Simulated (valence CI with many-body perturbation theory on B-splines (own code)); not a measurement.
Values are calculated unless marked as measured or tabulated.
## At13+: what the settings do

Level of theory: valence CI with perturbative core correlation (CI+MBPT): four valence electrons over a frozen Dirac-Fock core [Xe] 4f14, a basis of 6 s, 6 p, 5 d, 5 f, 1 g functions for each j, with the one-electron correlation potential Σ1, the two-electron term Σ2, the three-electron term Σ3, Breit, model QED; selected CI, second order for the rest, scaled by the run's own slope (own B-spline code, finite nucleus).

No measured spectrum was set against this ion. As an estimate, terms of the open shell hold to 2 to 4 % of their energy, and close levels can change places. Only levels of the ground parity were solved; by the run's estimate the other parity begins above the list, which can be wrong where configurations are misplaced.

The reference run has the lowest level (5d3/2^4) J=0 and an ionisation energy of 264.620 eV. Its largest variational space holds 9991 state functions.

Levels are named by their leading jj configuration (3d3/2^4 stands for four electrons in 3d with j = 3/2), which in mixed levels can hold well under half, so a name can repeat and another be missing. Letters in brackets count levels of one name in rising energy.

Changed runs:
A. QED terms on → off
B. highest l with Σ1, explicit Σ2 and valence Breit (higher l get mean screening factors) 3 → 2
C. averaging of valence orbitals over low configurations on → off
D. highest l in the core sums 6 → 2 (bad on purpose)

Excitation energies of the reference run in cm⁻¹, and shifts in cm⁻¹:

```
                    Level  Reference       A       B        C       D
      (5d3/2^3 5d5/2) J=1      28270    -107    -119      +13   +1425
      (5d3/2^3 5d5/2) J=2      43048    -136     -78      +16   +1822
      (5d3/2^3 5d5/2) J=4      46749    -109     +36      +15   +2693
      (5d3/2^3 5d5/2) J=3      49417    -132     -10      +14   +2101
    (5d3/2^2 5d5/2^2) J=0      71311    -207     +68      +14    +522
(5d3/2^2 5d5/2^2) J=4 [a]      74677    -215     -55      +25   +3586
(5d3/2^2 5d5/2^2) J=2 [a]      76866    -186    +139     +7.7   +1290
(5d3/2^2 5d5/2^2) J=3 [a]      77737    -203     +32      +21   +2954
    (5d3/2^2 5d5/2^2) J=5      84346    -211     +24      +27   +4949
    (5d3/2^2 5d5/2^2) J=1      87363    -219    +149     +8.6    +667
    (5d3/2^2 5d5/2^2) J=6      89348    -214     +39      +31   +5999
(5d3/2^2 5d5/2^2) J=4 [b]      94941    -217    +165      +22   +3324
   Ionisation energy (eV)    264.620  -0.033  -0.062  +0.0039  -1.285
```

Cost: 5 timed runs behind this needed 22 to 43 s of wall time each (median 40 s), on one thread of AMD EPYC 9R45 (Zen 5). The hosts were shared with other jobs, which can slow a run.
